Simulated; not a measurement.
Initial-state core-level shifts of the mendelevium ion Md2+ when its valence configuration changes from [Rn] 5f13. Method: scalar-relativistic Kohn-Sham, r2SCAN, spin-polarised, spherical densities, finite nucleus; open shells are filled with parallel spins first (spin-orbit coupling, left out, can overturn this in heavy ions); meta-GGA in the generalised Kohn-Sham scheme; Fermi nuclear charge, rms radius 5.89 fm (estimated from 0.836 A^(1/3) + 0.57 fm); computed with a radial shooting solver on a logarithmic mesh with Libxc functionals. Shifts are changes of the shell-averaged eigenvalues in eV (positive: less bound); the change of the density at the nucleus, which sets a Mossbauer isomer shift, is in e/bohr^3, on a base of 1.495e+07.

| valence | 2s | 2p | 5p | 6s | density at nucleus |
|---|---|---|---|---|---|
| 5f12.5 7s0.5 | -3.789 | -3.786 | -3.829 | -2.961 | +330 |
| 5f11.5 6d1 7s0.5 | -9.963 | -9.950 | -10.031 | -7.086 | +552 |
| 5f12.5 7p0.5 | -4.668 | -4.665 | -4.709 | -3.865 | +97 |
| 5f11 6d2 | -12.152 | -12.132 | -12.217 | -8.102 | +378 |
| 5f12 7s1 | -7.701 | -7.695 | -7.758 | -5.934 | +694 |
| 5f10 6d2 7s1 | -20.565 | -20.534 | -20.494 | -13.946 | +1240 |
| 5f12 6d1 | -5.997 | -5.987 | -6.066 | -4.152 | +180 |
| 5f10 6d1 7s2 | -22.874 | -22.847 | -22.747 | -16.184 | +1856 |
| 5f10.5 6d2 7s0.5 | -16.296 | -16.271 | -16.310 | -11.017 | +791 |

Cost: 10 timed runs behind this needed 0.29 to 0.32 s of wall time each (median 0.31 s), on one thread (processor not recorded).
